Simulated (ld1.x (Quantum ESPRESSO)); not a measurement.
**W (Z = 74): excitation energies, all-electron against PAW**

W (Z = 74), PAW, made with ld1.x (Quantum ESPRESSO) 7.5 (LDA (PZ), scalar-relativistic). Core [Kr] 4d10, reference 4f14 5s2 5p6 5d4 6s2 6p0. Waves: 5s (bound): rcut 1.35, rcutus 1.70 bohr; 6s (bound): rcut 1.35, rcutus 1.70 bohr; 5p (bound): rcut 2.35, rcutus 2.50 bohr; 6p (bound, empty): rcut 2.35, rcutus 2.50 bohr; 5d (bound): rcut 1.60, rcutus 1.90 bohr; 5d channel at 1.45 Ry: rcut 1.60, rcutus 1.90 bohr; 4f (bound): rcut 0.45, rcutus 0.55 bohr; 4f channel at 0.05 Ry: rcut 0.45, rcutus 0.55 bohr. Local part: all-electron potential smoothed inside 1.45 bohr (lloc = -1). Core correction: Bessel-smoothed model core inside 0.50 bohr. Augmentation charge: BESSEL, radius 0.40 bohr.

Energies are relative to the spin-unpolarised reference configuration 4f14 5s2 5p6 5d4 6s2 6p0; without spin polarisation the order of configurations can differ from experiment. Spin-polarised rows fill each open shell by Hund’s rule, majority spin first.

| valence configuration | charge | ΔE all-electron (eV) | error AE − PS (meV) |
| --- | --- | --- | --- |
| 4f14 5s2 5p6 5d4 6s1 6p0 | +1 | 9.133 | -53 |
| 4f14 5s2 5p6 5d4 6s0 6p0 | +2 | 25.160 | +248 |
| 4f14 5s2 5p6 5d3 6s0 6p0 | +3 | 50.865 | +338 |
| 4f14 5s2 5p6 5d4 6s1 6p1 | 0 | 4.574 | +172 |
| 4f14 5s2 5p6 5d3 6s2 6p0 | +1 | 9.059 | -6.5 |
| 4f14 5s2 5p6 5d4 6s0 6p2 | 0 | 9.438 | +318 |
| 4f14 5s2 5p6 5d4 6s1.5 6p0 | +0.5 | 3.744 | -11 |
| 4f14 5s2 5p6 5d4 6s2 6p0 (spin-polarised) | 0 | -1.934 | +6.2 |
| 4f14 5s2 5p6 5d4 6s1 6p0 (spin-polarised) | +1 | 6.052 | +145 |

A Bessel basis up to 400 Ry misses an occupied level by 0.04 Ry, so cutoffs and ghosts were not judged.

Run time: the calculation behind this took 3.2 s of wall time on one thread (processor not recorded).
